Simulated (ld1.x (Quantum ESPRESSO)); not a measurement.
# What the settings do to the TM potential of Fr (Z = 87)

Base potential:

| Property | Result |
| --- | --- |
| Element | francium (Fr) |
| Generator | ld1.x (Quantum ESPRESSO) 7.5 |
| Type | norm-conserving Troullier–Martins (Kleinman–Bylander form) |
| Functional | Wu–Cohen |
| Relativity | fully relativistic |
| Frozen core | [Rn] |
| Valence charge | 1 |
| Reference configuration | 6d0 7s0 7p1 |
| Partial waves | 7s (bound, empty): rc 3.45 bohr; 7p (bound): rc 3.45 bohr; 6d (bound, empty): rc 4.20 bohr |
| Local potential | all-electron potential smoothed inside 2.95 bohr (lloc = -1) |
| Core correction | a·sin(br)/r model core, default radius (core density twice the valence density) |

Open shells are filled in proportion to 2j + 1 (rel_dist='average').

Cutoffs, loose and tight: the cutoffs (Ry, on a coarse ladder) from which the occupation-weighted sum of valence levels, in a spherical-Bessel basis at the reference potential, stays within 10 and 1 mRy of its value at 400 Ry. They do not see the model core or the augmentation charge, which bear on the density cutoff. Test errors are all-electron minus pseudo excitation energies from the reference, over the configurations 6d0 7s1 7p0; 6d0 7s0.5 7p0; 6d1 7s0 7p0; 6d0.5 7s0.5 7p0. A dash means not determined; rows that change the core or the reference have their own tests.

A true bound ghost makes a file unfit for plane-wave use even where its test errors are small: the radial tests pick states by their node count and pass the ghost by. Where a test does run into it, the solver fails or the error is huge.

```tsv
change	outcome	cutoff, loose	cutoff, tight	bound ghosts	largest test error (meV)
base	generated	40 Ry	45 Ry	p3/2, s, p1/2	+26
wave 6d (bound): rc 4.20 bohr becomes 6d (bound): rc 4.12 bohr	generated	40 Ry	45 Ry	p3/2, s, p1/2	+26
functional PBE	generated	35 Ry	45 Ry	p3/2, s, p1/2	+43
local potential all-electron potential smoothed inside 4.22 bohr (lloc = -1)	generated	35 Ry	45 Ry	s, p1/2, p3/2	+26
wave 7p (bound): rc 3.45 bohr becomes 7p (bound): rc 4.80 bohr	generated	6 Ry	6 Ry	s, p3/2, p1/2	-8.6
local potential the s channel	generated	35 Ry	45 Ry	p1/2, p3/2	+26
wave 7s (bound): rc 3.45 bohr becomes 7s (bound): rc 4.44 bohr	generated	40 Ry	45 Ry	p3/2, s, p1/2	+26
```

**Question.** What comes out with this change to the base: all radii but the core radius scaled by about 1.22 (s 4.22, p 4.22, d 5.14 bohr); local potential all-electron potential smoothed inside 3.62 bohr (lloc = -1)?

**Answer.** outcome: generated; cutoff, loose: 6 Ry; cutoff, tight: 10 Ry; bound ghosts: s, p3/2, p1/2; largest test error (meV): +7.0.

**Question.** What comes out with this change to the base: core [Xe] 4f14 5d10, valence charge 9; reference 6s2 6p6 6d0 7s0 7p1; waves now 6s (bound): rc 2.45 bohr; 6p (bound): rc 3.70 bohr; 6d (bound): rc 4.20 bohr; local potential the d channel; core correction none?

**Answer.** outcome: generated; cutoff, loose: 21 Ry; cutoff, tight: 30 Ry; bound ghosts: none; largest test error (meV): +637.

**Question.** What comes out with this change to the base: reference 6d0.5 7s0.5 7p0?

**Answer.** outcome: generated; cutoff, loose: 6 Ry; cutoff, tight: 6 Ry; bound ghosts: p3/2, s, p1/2; largest test error (meV): -2.8 over the solved tests; 1 of 4 tests not solved or not reliable.

Timing: 10 timed runs behind this took 1.6 to 4.1 s of wall time each (median 1.9 s), on one thread (processor not recorded).
